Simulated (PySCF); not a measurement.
TDDFT excited states: C3H9GaO

Species: Ga(OCMe2)H3, C3H9GaO.
Bonds: Ga1–O2, O2–C3, C3–C4, C3–C5. Hydrogens: H12, H13, H14 on Ga1; H6, H7, H8 on C4; H9, H10, H11 on C5.

The calculation used TDDFT PBE0/def2-SVPD, vertical, gas phase, core orbitals frozen in the response (PySCF 2.14.0, density-fitted response routines). Isolated species at its PBE0-D3(BJ)/def2-SVP geometry (one conformer only). The PBE0/def2-SVPD calculation is non-relativistic and has no spin–orbit coupling, an omission that weighs most on gallium.

**Question.** What does the calculation give for the low-lying excited states?

**Answer.** 

```tsv
state	E (eV)	E (kJ/mol)	λ (nm)	f	|μ| (D)	main configurations (H = HOMO, L = LUMO)
S1	4.48	432	276.8	0.0007	0.21	H→L (84%), H-2→L (15%)
S2	4.69	453	264.3	0.050	1.67	H-1→L (99%)
S3	5.09	491	243.6	0.0005	0.16	H-2→L (83%), H→L (15%)
S4	6.49	626	191.2	0.020	0.90	H-1→L+1 (54%), H→L+1 (26%), H-1→L+2 (9%)
S5	6.49	626	191.0	0.018	0.86	H→L+1 (50%), H-1→L+1 (27%), H→L+2 (12%)
S6	6.92	668	179.2	0.049	1.36	H-1→L+2 (66%), H→L+2 (18%), H-1→L+1 (10%)
S7	6.92	668	179.0	0.042	1.27	H→L+2 (62%), H-1→L+2 (19%), H→L+1 (15%)
S8	7.54	727	164.5	0.067	1.53	H→L+3 (88%)
S9	7.58	731	163.6	0.073	1.60	H-1→L+3 (90%)
S10	7.86	758	157.8	0.060	1.42	H-2→L+1 (96%)
S11	7.86	759	157.7	0.011	0.60	H-1→L+4 (50%), H-3→L (21%), H→L+6 (15%)
S12	7.87	760	157.5	0.0019	0.25	H-3→L (67%), H-1→L+4 (21%)
S13	8.04	775	154.3	0.0088	0.54	H→L+4 (89%)
S14	8.07	779	153.6	0.0013	0.21	H-5→L (97%)
```

Triplets (Tamm–Dancoff): T1 4.17 eV, H-2→L (50%), H→L (47%); T2 4.41 eV, H-1→L (96%); T3 4.83 eV, H→L (52%), H-2→L (46%); T4 6.08 eV, H-1→L+1 (35%), H-1→L+2 (19%), H→L+1 (18%).

The lowest singlet comes at 277 nm (432 kJ/mol) in the ultraviolet; it is very weak; its leading configuration is HOMO→LUMO (84%). The most intense listed level is S6/S7 at 6.92 eV (179 nm, f = 0.091 summed), 2.44 eV above S1. S4/S5, S6/S7 and S10/S11/S12 lie within about 0.01 eV of each other in each set. Löwdin shares by element: HOMO (one of a set within 0.03 eV) hydrogen 54% or more, gallium 38%; LUMO carbon 57%, oxygen 29%. Weighted by f, the mean energy of these states is 7.02 eV. Of the 14 states listed, 9 reach f = 0.01 and 1 stays under 0.0005. The oscillator strengths of these states sum to 0.403; summed over the whole spectrum of an exact calculation they would give the number of electrons, 66 (Thomas–Reiche–Kuhn). Orbitals of the list HOMO-3 to LUMO+2 that lie within 0.01 eV of each other are written together with a slash and their weights summed (≥ marks a lower bound); for degenerate orbitals outside that list single weights are arbitrary. Only the lowest 15 singlets were computed, as vertical energies without vibronic structure. The highest level found (8.24 eV, f 0.086 so far) is left out, since the window may have cut off a degenerate partner.

Timing: the TDDFT PBE0/def2-SVPD run behind this (14 atoms in its input) took 2.1 min of wall time on one thread of Intel Xeon at 2.5 GHz, with a peak memory of 0.88 GiB. The host was shared with other jobs, which can slow a run.
